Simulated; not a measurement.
Mo₂C₂⁺, relaxed as a doublet with UKS PBE0-D4/def2-TZVP, starting from the PBE0-D4/def2-TZVP geometry of the neutral singlet. Force threshold 0.02 eV/Å.

In the def2 sets Mo takes a core potential; there is no spin–orbit coupling. The relaxed charge 1 doublet is spin-contaminated (final ⟨S²⟩ up to 1.39, 0.75 for a pure state). The structure comes from a short search, and lower isomers may exist.

Start:

```xyz
4

Mo    0.944   -0.309    1.285
Mo    0.761    0.614   -0.656
C    -1.035    0.088   -0.923
C    -0.670   -0.394    0.294
```

(1) Estimate the energy that the relaxation releases and the steps that it takes.

(2) Does the start keep its bonding and symmetry?

(3) Predict the relaxed structure.

## Answers

(1) 0.09 eV, in 6 steps; 23 s on 4 threads of Arm Neoverse V1 on a shared host. No frequencies were taken in this run, so the end may be a saddle point.

(2) By distances, no bond broke or formed. The bond that changes most is Mo1–C4, from 1.90 to 1.96 Å (atoms count from 1). Point group Cs at the start, Cs at the end, both within 0.05 Å.

(3) 
```xyz
4

Mo    0.974   -0.310    1.313
Mo    0.778    0.616   -0.648
C    -1.070    0.077   -0.924
C    -0.682   -0.383    0.260
```
Bond lengths (bridged metal pairs left out): 3 × C–Mo 1.95 to 1.99 Å; 1 × Mo–Mo 2.18 Å; 1 × C–C 1.33 Å.
